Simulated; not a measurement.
Reaction (formal exchange of groups at the Se–Ga bond): `C[Se][Ga]([F])[F]` + acetaldehyde → `C[Se]C(C)=O` + `[F][GaH][F]`

Program: an electronic-structure code. Geometries: PBE0-D4/def2-TZVP. ΔE: electronic, gas phase. CCSD(T)/CBS is the MP2 limit (def2-TZVPP, def2-QZVPP) plus CCSD(T) − MP2 in def2-TZVPP, frozen cores. This one scheme is used for every species. Functionals use def2-TZVPP. For Ga, Se outer-core shells are correlated without core-valence functions, which leaves a few kJ/mol of doubt a bond. Scalar relativity is left out up to krypton. One conformer a species, not always the lowest.

`C[Se][Ga]([F])[F]`:

Cartesian coordinates in Å:
```
C -0.526 0.358 -1.307
Se -1.153 -0.892 0.073
Ga 0.519 -0.511 1.577
F 1.816 0.603 1.224
F 0.644 -1.274 3.136
H 0.503 0.142 -1.581
H -1.179 0.192 -2.162
H -0.624 1.383 -0.960
```

`CC=O`:

Cartesian coordinates in Å:
```
C 0.599 0.241 -0.011
C -0.778 -0.340 -0.005
O -1.107 -1.324 -0.607
H 0.556 1.274 -0.372
H 1.268 -0.349 -0.636
H 0.980 0.285 1.015
H -1.519 0.212 0.616
```

`C[Se]C(C)=O`:

```xyz
11

C     1.161    0.591    1.197
Se    1.651   -0.514   -0.326
C    -0.054   -0.797   -1.205
C    -1.272   -0.169   -0.596
O    -0.067   -1.462   -2.200
H     2.092    0.789    1.728
H     0.729    1.536    0.873
H     0.480    0.062    1.861
H    -1.417   -0.525    0.426
H    -1.162    0.917   -0.554
H    -2.139   -0.428   -1.203
```

`[F][GaH][F]`:

```xyz
4

F     0.107    0.603    1.569
Ga   -0.085   -0.047   -0.033
F     1.339    0.188   -1.006
H    -1.360   -0.745   -0.530
```

```
             level  ΔE (kJ/mol)
               PBE         81.9
SCS-MP2/def2-TZVPP         94.5
```

(1) What does CCSD(T)/CBS give? (Estimate.)

Largest T1 diagnostic among the species: 0.015.

## Answers

(1) Computed: +95.5 kJ/mol. The listed levels differ from it by -13.6, -1.0 kJ/mol.

The D4 term adds −4.1 kJ/mol with B3LYP and −2.2 kJ/mol with PBE0; it sums over pairs of atoms, weighted by their polarisabilities, and B3LYP, whose exchange is more repulsive, gets the larger term. From PBE to PBE0 (25 % exact exchange), in def2-TZVPP and without D4, ΔE moves by +10.7 kJ/mol. In def2-TZVPP, CCSD(T) changes the Hartree–Fock value by −24.6 kJ/mol (the triples alone add −5.6 kJ/mol) and MP2 changes it by −27.6 kJ/mol.

B3LYP here is the variant with VWN-RPA as its local correlation; programs differ in this.

CCSD(T)/CBS has its own doubt, a few kJ/mol and more with outer-core shells, so smaller differences from it don't rank the levels.

Wall times of runs on species here (4 to 11 atoms): PBE0-D4/def2-TZVPP single point (4 runs), 0.65 to 4.6 s each; PBE0-D4/def2-TZVP relaxation (4 runs), 4.8 to 43 s each; PBE0-D4/def2-TZVP vibrational analysis (3 runs), 9 s to 3 min each; MP2/def2-QZVPP single point (2 runs), 27 to 30 s each; CCSD(T)/def2-QZVPP single point, 33 s; CCSD(T)/def2-TZVPP single point (4 runs), 3.2 s to 5 min each. They ran on 4 threads of Arm Neoverse V1 or Arm Neoverse V2. The hosts were shared, so the times are rough. The program was a development build.
